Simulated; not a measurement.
Species: In2+. Configuration: [Kr] 4d10 5s0.5 5p0.5 (fractional occupations, a model configuration). Calculated with a radial shooting solver on a logarithmic mesh with Libxc functionals: scalar-relativistic Kohn-Sham, OLYP, spin-polarised, spherical densities, point nucleus; open shells are filled with parallel spins first (spin-orbit coupling, left out, can overturn this in heavy ions).

Normalised radial functions P(r) = r R(r), r in bohr:

```
   r/bohr * 4d up, o 5p up (the largest magnitude, 1, reaches the edge; | marks zero, & curves that meet)
 0.002821                             &
 0.003258                             &
 0.003762                             &
 0.004345                             &
 0.005018                             &
 0.005795                             &
 0.006693                             &
 0.007729                             &
 0.008927                             &
  0.01039                             &
    0.012                             *o
  0.01386                             *o
  0.01601                             *o
  0.01849                             *o
  0.02135                             *o
  0.02466                             * o
  0.02848                             |*o
  0.03289                             |*o
  0.03798                             |* o
  0.04386                             |* o
  0.05106                             | *o
  0.05897                             |  &
   0.0681                             |  o*
  0.07865                             |  o *
  0.09083                             |  o  *
   0.1049                             | o     *
   0.1211                             |o        *
   0.1399                            o|          *
   0.1616                           o |            *
   0.1866                         o   |             *
   0.2172                        o    |             *
   0.2509                        o    |            *
   0.2898                        o    |          *
   0.3346                          o  |      *
   0.3865                            o|*
   0.4463                        *    | o
   0.5154                  *          |    o
   0.5953            *                |      o
   0.6875       *                     |       o
    0.794   *                         |       o
   0.9169  *                          |     o
    1.067   *                         | o
    1.233     *                    o  |
    1.424         *           o       |
    1.644             *   o           |
    1.899             o   *           |
    2.193           o         *       |
    2.533           o           *     |
    2.925            o             *  |
    3.378               o           * |
    3.901                  o         *|
    4.542                     o       *
    5.245                        o    *
    6.057                          o  *
    6.996                            o*
    8.079                            o*
     9.33                             &
```

4d up: eigenvalue -37.493 eV, 1 radial node at r = 0.401 bohr, <r> = 1.16 bohr, 90 % of the charge inside 1.81 bohr. 5p up: eigenvalue -16.646 eV, 3 radial nodes at r = 0.132, 0.406, 1.13 bohr, <r> = 2.83 bohr, 90 % of the charge inside 4.18 bohr.

The calculation behind this took 0.25 s of wall time on one thread (processor not recorded).
